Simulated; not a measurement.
def2 core potentials replace the inner electrons of Sn.

B3LYP has the VWN-RPA correlation part, as in Gaussian. 

## football cage [(HSn)11(trifluoromethylSn)O14(OH)6]2+, five-coordinate site (charge 2, multiplicity 1)

These are the program with B3LYP-D3(BJ)/def2-SVP // PBE-D3(BJ)/def2-SVP values and carry that method's errors.

| Property | Result |
|---|---|
| HOMO | -13.32 eV |
| LUMO | -7.90 eV |
| HOMO–LUMO gap | 5.42 eV |
| vertical electron affinity (Delta-SCF) | 6.77 eV |
| total energy | -4423.8328 Ha |

```xyz
53

Sn     2.8890     0.0082    -0.1908
Sn     1.2796     2.8393     0.2369
Sn    -1.9790     2.8251    -0.2167
Sn    -3.6053    -0.0034     0.2154
Sn    -1.9687    -2.8266    -0.2136
Sn     1.2904    -2.8285     0.2403
O      2.2156     1.3373     1.3348
O     -0.4999     2.9068     1.3199
O     -2.7915     1.5731     1.3088
O     -2.7859    -1.5757     1.3105
O     -0.4892    -2.9008     1.3233
O      2.2221    -1.3230     1.3375
Sn     1.6109     0.0068     2.9183
Sn    -1.3460     1.7087     2.8991
Sn    -1.3402    -1.7044     2.9009
O     -0.3546     0.0035     2.0917
O      0.5653     1.6191     3.8947
O     -2.2317     0.0012     3.8741
O      0.5693    -1.6051     3.8993
O      2.1040     1.5904    -1.2926
O     -0.1987     2.9001    -1.2999
O     -2.9205     1.3227    -1.3116
O     -2.9153    -1.3280    -1.3098
O     -0.1885    -2.8978    -1.2964
O      2.1064    -1.5770    -1.2904
Sn     0.6534     1.7099    -2.8811
Sn    -2.2987    -0.0026    -2.8899
Sn     0.6586    -1.7059    -2.8788
O     -0.3301     0.0011    -2.0685
O     -1.2592     1.6127    -3.8699
O     -1.2558    -1.6182    -3.8649
O      1.5434     0.0030    -3.8542
H      2.1314     4.3135     0.3788
H     -2.8321     4.2980    -0.3658
H     -5.3089    -0.0062     0.3465
H     -2.8176    -4.3022    -0.3601
H      2.1472    -4.2996     0.3835
H      3.0365     0.0104     3.8724
H     -2.0638     2.9412     3.8533
H     -2.0539    -2.9383     3.8565
H      0.9138     2.2305     4.5717
H     -2.9302     0.0005     4.5565
H      0.9243    -2.2226     4.5674
H      1.3643     2.9436    -3.8390
H     -3.7173    -0.0051    -3.8558
H      1.3741    -2.9372    -3.8363
H     -1.6087     2.2198    -4.5503
H     -1.5977    -2.2167    -4.5567
H      2.2693     0.0041    -4.5075
C      5.1215    -0.0202    -0.2257
F      5.5874     0.9617    -1.0054
F      5.5467    -1.2022    -0.6881
F      5.5647     0.1547     1.0276
```
Charge +2, spin multiplicity 1.
